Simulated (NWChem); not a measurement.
```json
[
 {"": "A", "SMILES": "[SiH3]P", "formula": "SiPH5", "geometry optimised at": "B3LYP/6-31G* (spherical d)"},
 {"": "B", "SMILES": "[NH2][SnH3]", "formula": "SnNH5", "geometry optimised at": "PBE0/def2-SVP"},
 {"": "C", "SMILES": "[SiH3]B", "formula": "BSiH5", "geometry optimised at": "B3LYP/6-31G* (spherical d)"},
 {"": "D", "SMILES": "[Cl][Bi]([O]C)[Cl]", "formula": "CH3BiCl2O", "geometry optimised at": "PBE0/def2-SVP"}
]
```

Problem. Rank by vertical ionisation energy (ΔSCF), lowest first, as NWChem gives it at PBE/def2-SVP; def2 core potentials past Kr. Flexible species stand in one conformer each, which need not be the lowest.

Solution. B (9.16 eV), D (9.48 eV), A (9.69 eV), C (10.67 eV)
